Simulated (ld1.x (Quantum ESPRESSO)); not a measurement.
**LDA (PZ) ultrasoft dataset for Pd (Z = 46), scalar-relativistic all-electron reference.**

ld1.x (Quantum ESPRESSO) 7.5 was run on this input:

```
&input
   title='Pd', zed=46., rel=1, dft='PZ', iswitch=3,
   config='[Kr] 4d8.5 5s0 5p0',
   nld=3, rlderiv=3.40, eminld=-4.0, emaxld=5.0, deld=0.02
 /
 &inputp
   pseudotype=3, tm=.true., lloc=-1, rcloc=2.70,
   nlcc=.false.,
   file_pseudopw='Pd.UPF', file_wfcaegen='ae.wfc', file_wfcncgen='nc.wfc', file_beta='beta', file_chi='chi', file_wfcusgen='us.wfc'
 /
6
5S  1  0   0.00   0.00  1.65  2.05  0.0
5S  1  0   0.00  -0.85  1.65  2.05  0.0
5P  2  1   0.00   0.00  2.60  3.15  0.0
5P  2  1   0.00   0.50  2.60  3.15  0.0
4D  3  2   8.50   0.00  1.55  2.05  0.0
4D  3  2   0.00  -1.20  1.55  2.05  0.0
 &test
   configts(1)='4d8.5 5s0 5p0'
 /
```

Command:

```bash
ld1.x < Pd.in > Pd.out
```

Resulting log (shortened: banner, matrices, multipoles, cross overlaps and the repeated all-electron block are left out):

```
Program LD1 v.7.5
     --------------------------- All-electron run ----------------------------

     Pd
     scalar relativistic calculation

     atomic number is 46.00
     dft =PZ   lsd =0 sic =0 latt =0  beta=0.20 tr2=1.0E-14
     Exchange-correlation= PZ
                           (   1   1   0   0   0   0   0)
     mesh =1235 r(mesh) =  99.12271 a.u. xmin = -7.00 dx = 0.01250
     1 Ry =  13.60569312 eV, c = 137.03599908

     n l     nl                  e(Ry)          e(Ha)          e(eV)
     1 0     1S 1( 2.00)     -1775.2771      -887.6386    -24153.8756
     2 0     2S 1( 2.00)      -260.4011      -130.2005     -3542.9373
     2 1     2P 1( 6.00)      -233.7585      -116.8793     -3180.4466
     3 0     3S 1( 2.00)       -48.0059       -24.0030      -653.1540
     3 1     3P 1( 6.00)       -39.2486       -19.6243      -534.0048
     4 0     4S 1( 2.00)        -7.6008        -3.8004      -103.4148
     4 1     4P 1( 6.00)        -5.0851        -2.5426       -69.1867
     3 2     3D 1(10.00)       -25.2944       -12.6472      -344.1481
     4 2     4D 1( 8.50)        -1.5441        -0.7720       -21.0082
     5 0     5S 1( 0.00)        -1.1635        -0.5817       -15.8299
     5 1     5P 1( 0.00)        -0.7442        -0.3721       -10.1254

     final scf error:  5.9E-15 reached in  32 iterations

     Etot =  -10080.913502 Ry,   -5040.456751 Ha, -137157.815512 eV

     Ekin =   10453.774157 Ry,    5226.887078 Ha,  142230.843151 eV
     Encl =  -24311.668160 Ry,  -12155.834080 Ha, -330777.096298 eV
     Eh   =    4054.019999 Ry,    2027.009999 Ha,   55157.752017 eV
     Exc  =    -277.039497 Ry,    -138.519749 Ha,   -3769.314382 eV

     normalization and overlap integrals

     s(1S/1S) =  1.000000  <r> =   0.0319  <r2> =    0.0014  r(max) =   0.0207
     s(2S/2S) =  1.000000  <r> =   0.1385  <r2> =    0.0226  r(max) =   0.1175
     s(2P/2P) =  1.000000  <r> =   0.1207  <r2> =    0.0178  r(max) =   0.0938
     s(3S/3S) =  1.000000  <r> =   0.3800  <r2> =    0.1652  r(max) =   0.3443
     s(3P/3P) =  1.000000  <r> =   0.3792  <r2> =    0.1671  r(max) =   0.3358
     s(4S/4S) =  1.000000  <r> =   0.9431  <r2> =    1.0089  r(max) =   0.8469
     s(4P/4P) =  1.000000  <r> =   1.0364  <r2> =    1.2324  r(max) =   0.9129
     s(3D/3D) =  1.000000  <r> =   0.3579  <r2> =    0.1529  r(max) =   0.2819
     s(4D/4D) =  1.000000  <r> =   1.4161  <r2> =    2.4251  r(max) =   1.0875
     s(5S/5S) =  1.000000  <r> =   2.6888  <r2> =    8.1633  r(max) =   2.3311
     s(5P/5P) =  1.000000  <r> =   3.3284  <r2> =   12.5773  r(max) =   2.8473

     ------------------------ End of All-electron run ------------------------

     --------------------- Generating US pseudopotential ---------------------

      Generating local potential from pseudized AE potential:
      Matching radius rcloc =   2.7000

      Local pseudo, rcloc= 2.708 Estimated cut-off energy=     3.16 Ry

      Wfc   5S  rcut= 1.643  Using Troullier-Martins method
      Wfc-us  5S rcutus= 2.057  Estimated cut-off energy=    28.54 Ry

      Wfc   5S  rcut= 1.643  Using Troullier-Martins method
      Wfc-us  5S rcutus= 2.057  Estimated cut-off energy=    10.23 Ry

      Wfc   5P  rcut= 2.576  Using Troullier-Martins method
      Wfc-us  5P rcutus= 3.147  Estimated cut-off energy=     7.73 Ry

      Wfc   5P  rcut= 2.576  Using Troullier-Martins method
      Wfc-us  5P rcutus= 3.147  Estimated cut-off energy=    11.70 Ry

      Wfc   4D  rcut= 1.563  Using Troullier-Martins method
      Wfc-us  4D rcutus= 2.057  Estimated cut-off energy=    27.90 Ry

      Wfc   4D  rcut= 1.563  Using Troullier-Martins method
      Wfc-us  4D rcutus= 2.057  Estimated cut-off energy=    31.17 Ry

     ------------------- End of pseudopotential generation -------------------

     Computing logarithmic derivative in   3.41312

       Warning: n=1, l=0 expected 0 nodes, found 1
       Setting wfc to zero for this iteration
       (This warning will only be printed once per wavefunction)

       Zero norm: self consistency problem; state:  2 (l=  0, j=0.0)
     Computing logarithmic derivative in   3.41312
     Computing the partial wave expansion
     R is outside the sphere for l=    0 j= 0.00
     R is outside the sphere for l=    0 j= 0.00
     R is outside the sphere for l=    1 j= 0.00
     R is outside the sphere for l=    1 j= 0.00
     R is outside the sphere for l=    2 j= 0.00
     R is outside the sphere for l=    2 j= 0.00

     ---------------------- Testing the pseudopotential ----------------------

     Pd
     scalar relativistic calculation

     atomic number is 46.00   valence charge is 10.00
     dft =PZ   lsd =0 sic =0 latt =0  beta=0.20 tr2=1.0E-14
     mesh =1235 r(mesh) =  99.12271 xmin = -7.00 dx = 0.01250

     n l     nl             e AE (Ry)        e PS (Ry)    De AE-PS (Ry)
     3 2     4D   1( 8.50)       -1.54408       -1.54408        0.00000
     1 0     5S   1( 0.00)       -1.16348       -1.16348        0.00000
     2 1     5P   1( 0.00)       -0.74420       -0.74420        0.00000

     eps = 7.4E-16  iter =  3

     Etot =  -10080.913502 Ry,   -5040.456751 Ha, -137157.815512 eV
     Etotps =   -56.606043 Ry,     -28.303021 Ha,    -770.164444 eV

     Ekin =      23.873980 Ry,      11.936990 Ha,     324.822050 eV
     Encl =    -112.477322 Ry,     -56.238661 Ha,   -1530.331923 eV
     Ehrt =      46.154988 Ry,      23.077494 Ha,     627.970596 eV
     Ecxc =      -8.630075 Ry,      -4.315038 Ha,    -117.418152 eV
     Epseu=      -5.527614 Ry,      -2.763807 Ha,     -75.207014 eV

     ---------------------- End of pseudopotential test ----------------------
```

The ghost test of this file was not conclusive. Its overlap operator is not positive definite in a basis up to 400 Ry (lowest eigenvalue s -0.0044), so the file is unfit for use: the generalised eigenproblem breaks down once the basis is large enough, and its test numbers describe a broken file.

Generation and configuration tests took about 4.3 s on one core of a shared server CPU.

Transferability test of the new file with ld1.x, input:

```
&input
   title='Pd', zed=46., rel=1, dft='PZ', iswitch=2,
   config='[Kr] 4d8.5 5s0 5p0'
 /
 &test
   file_pseudo='Pd.UPF', nconf=10,
   configts(1)='4d8.5 5s0 5p0',
   configts(2)='4d10 5s0 5p0',
   configts(3)='4d9 5s0 5p0',
   configts(4)='4d8 5s0 5p0',
   configts(5)='4d6 5s0 5p0',
   configts(6)='4d7 5s0 5p0',
   configts(7)='4d8 5s1 5p0',
   configts(8)='4d9 5s0 5p1',
   configts(9)='4d8.5 5s0 5p0', lsdts(9)=1,
   configts(10)='4d9 5s0 5p0', lsdts(10)=1
 /
```

```bash
ld1.x < Pd.test.in > Pd.test.out
```

Pseudopotential blocks of its output, shortened (energy terms left out; the distinct warnings before each block abridged to one line each):

```
     Warning: n=1, l=0 expected 0 nodes, found 1
     ---------------------- Testing the pseudopotential ----------------------

     n l     nl             e AE (Ry)        e PS (Ry)    De AE-PS (Ry)
     3 2     4D   1( 8.50)       -1.54408       -1.54408        0.00000
     1 0     5S   1( 0.00)       -1.16348       -1.16348        0.00000
     2 1     5P   1( 0.00)       -0.74420       -0.74420        0.00000

     eps = 7.4E-16  iter =  3

     Etot =  -10080.913502 Ry,   -5040.456751 Ha, -137157.815512 eV
     Etotps =   -56.606043 Ry,     -28.303021 Ha,    -770.164444 eV

     ---------------------- End of pseudopotential test ----------------------

          ---------------------- Testing the pseudopotential ----------------------

     n l     nl             e AE (Ry)        e PS (Ry)    De AE-PS (Ry)
     3 2     4D   1(10.00)       -0.31692       -0.31697        0.00006
     1 0     5S   1( 0.00)       -0.26598       -0.26598        0.00000
     2 1     5P   1( 0.00)       -0.02638       -0.02836        0.00198

     eps = 2.8E-15  iter =  9

     Etot =  -10082.261635 Ry,   -5041.130817 Ha, -137176.157790 eV
     Etotps =   -57.953158 Ry,     -28.976579 Ha,    -788.492889 eV
     dEtot_ae =      -1.348133 Ry
     dEtot_ps =      -1.347116 Ry,   Delta E=      -0.001017 Ry

     ---------------------- End of pseudopotential test ----------------------

          ---------------------- Testing the pseudopotential ----------------------

     n l     nl             e AE (Ry)        e PS (Ry)    De AE-PS (Ry)
     3 2     4D   1( 9.00)       -1.09420       -1.09313       -0.00107
     1 0     5S   1( 0.00)       -0.83649       -0.83649        0.00000
     2 1     5P   1( 0.00)       -0.46931       -0.47127        0.00196

     eps = 2.7E-16  iter =  7

     Etot =  -10081.571572 Ry,   -5040.785786 Ha, -137166.769000 eV
     Etotps =   -57.263817 Ry,     -28.631908 Ha,    -779.113914 eV
     dEtot_ae =      -0.658069 Ry
     dEtot_ps =      -0.657774 Ry,   Delta E=      -0.000295 Ry

     ---------------------- End of pseudopotential test ----------------------

          ---------------------- Testing the pseudopotential ----------------------

     n l     nl             e AE (Ry)        e PS (Ry)    De AE-PS (Ry)
     3 2     4D   1( 8.00)       -2.02678       -2.02959        0.00281
     1 0     5S   1( 0.00)       -1.51294       -1.51294        0.00000
     2 1     5P   1( 0.00)       -1.04520       -1.04209       -0.00311

     eps = 6.1E-17  iter =  7

     Etot =  -10080.022147 Ry,   -5040.011074 Ha, -137145.688006 eV
     Etotps =   -55.713985 Ry,     -27.856993 Ha,    -758.027389 eV
     dEtot_ae =       0.891355 Ry
     dEtot_ps =       0.892057 Ry,   Delta E=      -0.000702 Ry

     ---------------------- End of pseudopotential test ----------------------

          Warning: n=3, l=2 expected 0 nodes, found 1
     ---------------------- Testing the pseudopotential ----------------------

     n l     nl             e AE (Ry)        e PS (Ry)    De AE-PS (Ry)
     3 2     4D   1( 6.00)       -4.22328       -4.25712        0.03383  !
     1 0     5S   1( 0.00)       -3.09550       -3.09647        0.00097
     2 1     5P   1( 0.00)       -2.45669       -2.43512       -0.02157  !

     eps = 1.0E-16  iter =  7

     Etot =  -10073.837384 Ry,   -5036.918692 Ha, -137061.540014 eV
     Etotps =   -49.496910 Ry,     -24.748455 Ha,    -673.439770 eV
     dEtot_ae =       7.076119 Ry
     dEtot_ps =       7.109132 Ry,   Delta E=      -0.033014 Ry

     ---------------------- End of pseudopotential test ----------------------

          ---------------------- Testing the pseudopotential ----------------------

     n l     nl             e AE (Ry)        e PS (Ry)    De AE-PS (Ry)
     3 2     4D   1( 7.00)       -3.07666       -3.09117        0.01451  !
     1 0     5S   1( 0.00)       -2.27029       -2.26815       -0.00214
     2 1     5P   1( 0.00)       -1.71321       -1.70119       -0.01202  !

     eps = 2.6E-15  iter =  9

     Etot =  -10077.479460 Ry,   -5038.739730 Ha, -137111.092985 eV
     Etotps =   -53.163069 Ry,     -26.581535 Ha,    -723.320407 eV
     dEtot_ae =       3.434042 Ry
     dEtot_ps =       3.442973 Ry,   Delta E=      -0.008931 Ry

     ---------------------- End of pseudopotential test ----------------------

          BEWARE! Errors in PS-KS equations
     Warning: n=2, l=1 expected 0 nodes, found 3
     ---------------------- Testing the pseudopotential ----------------------

     n l     nl             e AE (Ry)        e PS (Ry)    De AE-PS (Ry)
     3 2     4D   1( 8.00)       -1.33728       -0.01217       -1.32511  !
     1 0     5S   1( 1.00)       -0.94291       -1.55524        0.61233  !
     2 1     5P   1( 0.00)       -0.54766       -0.54766        0.00000

     eps = 5.5E-15  iter = 36

     Etot =  -10081.247631 Ry,   -5040.623815 Ha, -137162.361561 eV
     Etotps =    -1.652596 Ry,      -0.826298 Ha,     -22.484718 eV
     dEtot_ae =      -0.334128 Ry
     dEtot_ps =      54.953446 Ry,   Delta E=     -55.287575 Ry

     ---------------------- End of pseudopotential test ----------------------

          ---------------------- Testing the pseudopotential ----------------------

     n l     nl             e AE (Ry)        e PS (Ry)    De AE-PS (Ry)
     3 2     4D   1( 9.00)       -0.63908       -0.63909        0.00002
     1 0     5S   1( 0.00)       -0.43450       -0.43450        0.00000
     2 1     5P   1( 1.00)       -0.13726       -0.13770        0.00045

     eps = 7.3E-15  iter =  9

     Etot =  -10081.870756 Ry,   -5040.935378 Ha, -137170.839611 eV
     Etotps =   -57.564139 Ry,     -28.782069 Ha,    -783.200004 eV
     dEtot_ae =      -0.957254 Ry
     dEtot_ps =      -0.958096 Ry,   Delta E=       0.000842 Ry

     ---------------------- End of pseudopotential test ----------------------

          ---------------------- Testing the pseudopotential ----------------------

     n l     nl             e AE (Ry)        e PS (Ry)    De AE-PS (Ry)
     3 2     4D   1( 5.00)       -1.57517       -1.59627        0.02110  !
     1 0     5S   1( 0.00)       -1.17713       -1.17713        0.00000
     2 1     5P   1( 0.00)       -0.75265       -0.75264       -0.00001
     3 2     4D   2( 3.50)       -1.50830       -1.48152       -0.02679  !
     1 0     5S   2( 0.00)       -1.14777       -1.14777        0.00000
     2 1     5P   2( 0.00)       -0.73442       -0.73454        0.00012

     eps = 5.5E-15  iter =  7

     Etot =  -10080.938553 Ry,   -5040.469276 Ha, -137158.156343 eV
     Etotps =   -56.648978 Ry,     -28.324489 Ha,    -770.748616 eV
     dEtot_ae =      -0.025051 Ry
     dEtot_ps =      -0.042936 Ry,   Delta E=       0.017885 Ry

     ---------------------- End of pseudopotential test ----------------------

          ---------------------- Testing the pseudopotential ----------------------

     n l     nl             e AE (Ry)        e PS (Ry)    De AE-PS (Ry)
     3 2     4D   1( 5.00)       -1.11442       -1.12709        0.01267  !
     1 0     5S   1( 0.00)       -0.84493       -0.84493        0.00000
     2 1     5P   1( 0.00)       -0.47404       -0.47576        0.00172
     3 2     4D   2( 4.00)       -1.07194       -1.05512       -0.01682  !
     1 0     5S   2( 0.00)       -0.82722       -0.82722        0.00000
     2 1     5P   2( 0.00)       -0.46410       -0.46648        0.00238

     eps = 1.4E-15  iter = 12

     Etot =  -10081.582187 Ry,   -5040.791093 Ha, -137166.913426 eV
     Etotps =   -57.281792 Ry,     -28.640896 Ha,    -779.358488 eV
     dEtot_ae =      -0.668684 Ry
     dEtot_ps =      -0.675750 Ry,   Delta E=       0.007065 Ry

     ---------------------- End of pseudopotential test ----------------------
```
